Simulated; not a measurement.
A set of 12 reactions (substitution), with CCSD(T)/CBS values in kJ/mol:

```
                                                          reaction     ΔE
                              `FC1BO1` + H₂Se → `[SeH]C1BO1` + H–F  -32.4
                     `C=C(C)C(=O)O` + `C=N` → `C=NC(=C)C` + `O=CO`   25.5
                         `CCCC(N)=O` + `OBO` → `CCOBO` + `CC(N)=O`   42.7
`C[O][Al]([OH])[Cl]` + `NB(F)S` → `CNB(F)S` + `[OH][Al]([OH])[Cl]`  -28.5
                         `CCCC(N)=O` + CH₃NH₂ → `CNC(N)=O` + `CCC`  -35.0
      `[CH3][InH][CH3]` + `OB(Cl)Cl` → `COB(Cl)Cl` + `[CH3][InH2]`   77.9
                            `P[SiH2]CCl` + NH₃ → `NC[SiH2]P` + HCl   23.6
                     `CBC[SiH2]O` + `N=CO` → `COC=N` + `BC[SiH2]O`   95.6
                   `C=C(Cl)S[SiH3]` + NH₃ → `C=C(N)Cl` + `[SiH3]S`    0.0
                            `CCCCCCCCO` + HCl → `OCCCCl` + `CCCCC`    9.2
                       `FCc1ccccc1` + `CCS` → `CCSCc1ccccc1` + H–F  -54.1
                      `C=CC(=C)Cl` + H₂Te → `C=C(Cl)[TeH]` + `C=C`   32.7
```

Isolated molecules relaxed with PBE0-D4/def2-TZVP; ΔE leaves out vibrations. CCSD(T)/CBS is the MP2 limit (def2-TZVPP, def2-QZVPP) plus CCSD(T) − MP2 in def2-TZVPP, frozen cores. This one scheme is used for every species. Functionals use def2-TZVPP. B3LYP here is the variant with VWN-RPA as its local correlation; programs differ in this. Elements past krypton have def2 core potentials. For In, Se, Te outer-core shells are correlated without core-valence functions, which leaves a few kJ/mol of doubt a bond. Scalar relativity is left out up to krypton. Each species was taken in one conformer, which may not be the lowest.

(1) Give the mean, mean absolute and largest difference (level minus CCSD(T)/CBS, kJ/mol) for: PBE-D4, r2SCAN-D4, PBE0-D4, ωB97M-V, B2PLYP, PBE, r2SCAN, PBE0, B3LYP, SCS-MP2/def2-TZVPP, HF/def2-QZVPP, MP2/def2-QZVPP, MP2/CBS(def2), CCSD/CBS(def2). (Estimate.)

The largest T1 diagnostic in the set is 0.016, for `O=CO` (customary mark 0.02).

CCSD(T)/CBS is a level of theory with its own doubt, and the functionals carry their triple-zeta basis error, so these figures describe this set and don't rank the functionals.

Results:

(1) Computed: 
```json
{"level": "PBE-D4", "mean": "-1.0", "mean absolute": "6.0", "largest": "-9.7"}
{"level": "r2SCAN-D4", "mean": "0.4", "mean absolute": "7.6", "largest": "15.2"}
{"level": "PBE0-D4", "mean": "-0.3", "mean absolute": "6.2", "largest": "11.3"}
{"level": "ωB97M-V", "mean": "1.0", "mean absolute": "5.7", "largest": "15.6"}
{"level": "B2PLYP", "mean": "-0.6", "mean absolute": "7.6", "largest": "20.9"}
{"level": "PBE", "mean": "-0.6", "mean absolute": "9.1", "largest": "24.9"}
{"level": "r2SCAN", "mean": "0.5", "mean absolute": "8.6", "largest": "21.2"}
{"level": "PBE0", "mean": "0.0", "mean absolute": "9.0", "largest": "22.8"}
{"level": "B3LYP", "mean": "-0.4", "mean absolute": "12.8", "largest": "38.0"}
{"level": "SCS-MP2/def2-TZVPP", "mean": "-1.3", "mean absolute": "2.1", "largest": "-5.1"}
{"level": "HF/def2-QZVPP", "mean": "-0.1", "mean absolute": "17.9", "largest": "49.9"}
{"level": "MP2/def2-QZVPP", "mean": "-1.4", "mean absolute": "5.0", "largest": "-16.6"}
{"level": "MP2/CBS(def2)", "mean": "-1.4", "mean absolute": "6.0", "largest": "-18.9"}
{"level": "CCSD/CBS(def2)", "mean": "0.3", "mean absolute": "2.1", "largest": "7.4"}
```

Wall-clock times of runs on species here (2 to 27 atoms): PBE-D4/def2-TZVPP single point (44 runs), 0.2 to 7.5 s each on 2 to 5 threads, plus one NVIDIA H100 GPU for 4 of the runs; r2SCAN-D4/def2-TZVPP single point (44 runs), 0.5 to 14 s each on 2 to 5 threads, plus one NVIDIA H100 GPU for 4 of the runs; wB97M-V/def2-TZVPP single point (44 runs), 0.55 to 37 s each on 2 to 5 threads, plus one NVIDIA H100 GPU for 4 of the runs; CCSD(T)/def2-QZVPP single point (13 runs), 0.75 s to 9.2 min each on 2 threads, plus one NVIDIA H100 GPU for 5 of the runs; MP2/def2-QZVPP single point (31 runs), 4.7 s to 2.1 min each on 2 to 5 threads, plus one NVIDIA H100 GPU for 4 of the runs; PBE0-D4/def2-TZVP vibrational analysis (31 runs), 1.2 s to 10 min each on 2 to 4 threads, plus one NVIDIA H100 GPU for one of the runs. They ran on various AMD EPYC, Arm Neoverse and Intel Xeon processors (where recorded). Some hosts and some GPUs were shared, and the program was a development build.
